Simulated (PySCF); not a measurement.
Nuclear repulsion and electron count by hand

System: O2, charge +1, doublet, geometry from GFN2-xTB (a state made from the parent by changing its charge; the spin is typed, not shown lowest). Level: CCSD(T)/STO-3G in PySCF. Sums are taken with unrounded values, so a last digit can differ.

Coordinates (Å):

```
atom        x        y         z
----  -------  -------  --------
O1    0.00000  0.00000  -0.54957
O2    0.00000  0.00000   0.54957
```

### Question
Work out the nuclear repulsion energy and the numbers of alpha and beta electrons.

### Answer
In atomic units each pair adds Z_i Z_j / r_ij, with r in bohr (1 bohr = 0.529177 Å).
| pair | r (Å) | r (bohr) | Z_i Z_j | term (Eh) |
|---|---|---|---|---|
| O1-O2 | 1.0991 | 2.0771 | 64 | 30.8124 |
The sum is 30.8124 Eh; PySCF gives 30.8124 Eh. The atomic numbers add up to 16, so at charge +1 there are 15 electrons; multiplicity 2 means 1 unpaired, so 8 alpha and 7 beta.
